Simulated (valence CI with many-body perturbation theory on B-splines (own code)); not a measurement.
# Hs³⁷⁺: E2, M1 decay

Computed by relativistic CI+MBPT: three valence electrons over a frozen Dirac-Fock core [Xe] 4f14, a basis of 9 s, 9 p, 10 d, 8 f, 5 g, 3 h, 1 i functions for each j, with the one-electron correlation potential Σ1, the two-electron term Σ2, the three-electron term Σ3, Breit, model QED; selected CI, second order for the rest (own B-spline code, finite nucleus).

No measured spectrum was set against this ion. As an estimate, large intervals hold to a few tenths of a per cent, small ones and those within an open d or f shell to about a per cent. Only levels of the ground parity were solved; by the run's estimate the other parity begins above the list, which can be wrong where configurations are misplaced.

Lines 1 to 50 of 52 in falling wavelength, among levels below 861410 cm⁻¹, chosen from the decays that carry over 1 % of a level's rate. Wavelengths and rates use the calculated energies. Electric multipoles are in the length gauge, E1 and E2 with the static RPA response of the core. S is in atomic units (e²a₀⁴ for E2 and M2, e²a₀⁶ for E3), for M1 in squared Bohr magnetons. Weak lines are less certain than strong ones. Lines between different terms over intervals too small for the method are left out, as are lines whose strength nearly cancels. The highest levels of a list are the least certain.

Levels are named by their leading jj configuration (3d3/2^4 stands for four electrons in 3d with j = 3/2), which in mixed levels can hold well under half, so a name can repeat and another be missing. Letters in brackets count levels of one name in rising energy.

```
λ vac (nm)                      Upper                      Lower  Type   A (s⁻¹)  S (a.u.)
     379.5      (5d3/2^2 5d5/2) J=9/2  (5d3/2^2 5d5/2) J=5/2 [a]    E2  1.07e-04  7.53e-04
     375.8      (5d3/2^2 5d5/2) J=7/2  (5d3/2^2 5d5/2) J=5/2 [a]    M1  1.96e+02  3.08e+00
     141.1  (5d3/2^2 5d5/2) J=5/2 [b]      (5d3/2^2 5d5/2) J=3/2    M1  7.31e+02  4.56e-01
     119.5  (5d3/2^2 5d5/2) J=5/2 [b]  (5d3/2^2 5d5/2) J=5/2 [a]    M1  2.79e+02  1.06e-01
     50.15            (5d5/2^3) J=3/2  (5d3/2 5d5/2^2) J=3/2 [b]    M1  1.85e+04  3.46e-01
     50.11  (5d3/2 5d5/2^2) J=3/2 [a]  (5d3/2^2 5d5/2) J=5/2 [b]    M1  1.57e+04  2.93e-01
     48.10  (5d3/2 5d5/2^2) J=5/2 [a]  (5d3/2^2 5d5/2) J=5/2 [b]    M1  7.90e+04  1.96e+00
     44.59            (5d5/2^3) J=5/2  (5d3/2 5d5/2^2) J=3/2 [b]    M1  4.31e+04  8.51e-01
     43.00  (5d3/2 5d5/2^2) J=5/2 [b]  (5d3/2^2 5d5/2) J=5/2 [b]    M1  9.04e+04  1.60e+00
     42.98  (5d3/2 5d5/2^2) J=7/2 [b]  (5d3/2^2 5d5/2) J=5/2 [b]    M1  2.57e+04  6.06e-01
     42.71  (5d3/2 5d5/2^2) J=7/2 [a]      (5d3/2^2 5d5/2) J=7/2    M1  9.88e+04  2.28e+00
     42.14            (5d5/2^3) J=9/2     (5d3/2 5d5/2^2) J=11/2    M1  2.18e+04  6.06e-01
     41.86  (5d3/2^2 5d5/2) J=5/2 [a]            (5d3/2^3) J=3/2    M1  3.03e+05  4.93e+00
     40.40      (5d3/2 5d5/2^2) J=9/2      (5d3/2^2 5d5/2) J=7/2    M1  1.12e+05  2.74e+00
     40.36      (5d3/2 5d5/2^2) J=9/2      (5d3/2^2 5d5/2) J=9/2    M1  1.95e+05  4.76e+00
     40.29            (5d5/2^3) J=3/2  (5d3/2 5d5/2^2) J=5/2 [b]    M1  2.32e+04  2.25e-01
     39.72      (5d3/2^2 5d5/2) J=3/2            (5d3/2^3) J=3/2    M1  2.35e+05  2.18e+00
     38.94  (5d3/2 5d5/2^2) J=3/2 [a]      (5d3/2^2 5d5/2) J=1/2    M1  6.13e+04  5.37e-01
     38.39            (5d5/2^3) J=9/2      (5d3/2 5d5/2^2) J=9/2    M1  2.36e+05  4.95e+00
     38.35  (5d3/2 5d5/2^2) J=7/2 [a]  (5d3/2^2 5d5/2) J=5/2 [a]    M1  4.23e+05  7.08e+00
     37.87      (5d3/2 5d5/2^2) J=1/2      (5d3/2^2 5d5/2) J=1/2    M1  3.64e+05  1.47e+00
     37.74  (5d3/2 5d5/2^2) J=5/2 [a]      (5d3/2^2 5d5/2) J=7/2    M1  1.09e+04  1.31e-01
     37.68      (5d3/2^2 5d5/2) J=1/2            (5d3/2^3) J=3/2    M1  8.72e+04  3.46e-01
     37.68      (5d3/2^2 5d5/2) J=1/2            (5d3/2^3) J=3/2    E2  2.07e+03  2.81e-02
     37.66      (5d3/2^2 5d5/2) J=7/2            (5d3/2^3) J=3/2    E2  7.56e+02  4.09e-02
     36.98  (5d3/2 5d5/2^2) J=3/2 [a]      (5d3/2^2 5d5/2) J=3/2    M1  3.52e+05  2.64e+00
     36.90     (5d3/2 5d5/2^2) J=11/2      (5d3/2^2 5d5/2) J=9/2    M1  1.19e+05  2.66e+00
     36.64            (5d5/2^3) J=3/2  (5d3/2 5d5/2^2) J=5/2 [a]    M1  1.95e+05  1.42e+00
     36.63            (5d5/2^3) J=5/2  (5d3/2 5d5/2^2) J=7/2 [b]    M1  6.54e+04  7.15e-01
     36.62            (5d5/2^3) J=5/2  (5d3/2 5d5/2^2) J=5/2 [b]    M1  1.01e+05  1.10e+00
     36.51            (5d5/2^3) J=9/2  (5d3/2 5d5/2^2) J=7/2 [a]    M1  3.33e+05  6.02e+00
     36.50            (5d5/2^3) J=3/2      (5d3/2 5d5/2^2) J=1/2    M1  1.52e+05  1.09e+00
     36.01      (5d3/2 5d5/2^2) J=1/2      (5d3/2^2 5d5/2) J=3/2    M1  2.38e+04  8.24e-02
     35.87  (5d3/2 5d5/2^2) J=5/2 [a]      (5d3/2^2 5d5/2) J=3/2    M1  2.07e+05  2.12e+00
     35.56            (5d5/2^3) J=3/2  (5d3/2 5d5/2^2) J=3/2 [a]    M1  2.29e+05  1.53e+00
     35.54  (5d3/2 5d5/2^2) J=3/2 [b]  (5d3/2^2 5d5/2) J=5/2 [b]    M1  1.84e+05  1.22e+00
     35.30  (5d3/2 5d5/2^2) J=3/2 [a]  (5d3/2^2 5d5/2) J=5/2 [a]    M1  1.49e+05  9.74e-01
     34.52  (5d3/2 5d5/2^2) J=5/2 [b]      (5d3/2^2 5d5/2) J=7/2    M1  9.03e+04  8.26e-01
     34.51  (5d3/2 5d5/2^2) J=7/2 [b]      (5d3/2^2 5d5/2) J=7/2    M1  6.51e+04  7.93e-01
     34.48  (5d3/2 5d5/2^2) J=7/2 [b]      (5d3/2^2 5d5/2) J=9/2    M1  4.99e+04  6.07e-01
     34.29  (5d3/2 5d5/2^2) J=5/2 [a]  (5d3/2^2 5d5/2) J=5/2 [a]    M1  3.31e+04  2.97e-01
     33.58            (5d5/2^3) J=5/2  (5d3/2 5d5/2^2) J=5/2 [a]    M1  1.86e+05  1.57e+00
     32.67            (5d5/2^3) J=5/2  (5d3/2 5d5/2^2) J=3/2 [a]    M1  2.02e+05  1.57e+00
     31.62  (5d3/2 5d5/2^2) J=5/2 [b]  (5d3/2^2 5d5/2) J=5/2 [a]    M1  8.44e+03  5.94e-02
     31.61  (5d3/2 5d5/2^2) J=7/2 [b]  (5d3/2^2 5d5/2) J=5/2 [a]    M1  8.52e+03  7.98e-02
     30.99  (5d3/2^2 5d5/2) J=5/2 [b]            (5d3/2^3) J=3/2    M1  2.21e+04  1.47e-01
     30.99  (5d3/2^2 5d5/2) J=5/2 [b]            (5d3/2^3) J=3/2    E2  1.06e+03  1.63e-02
     30.43            (5d5/2^3) J=5/2  (5d3/2 5d5/2^2) J=7/2 [a]    M1  1.06e+05  6.64e-01
     29.54  (5d3/2 5d5/2^2) J=3/2 [b]      (5d3/2^2 5d5/2) J=7/2    E2  3.06e+03  2.46e-02
     29.53  (5d3/2 5d5/2^2) J=3/2 [b]      (5d3/2^2 5d5/2) J=1/2    M1  4.19e+03  1.60e-02
```

Timing: the run behind this took 56 s of wall time on one thread of Intel Xeon 6975P-C (Granite Rapids). The host was shared with other jobs, which can slow a run.
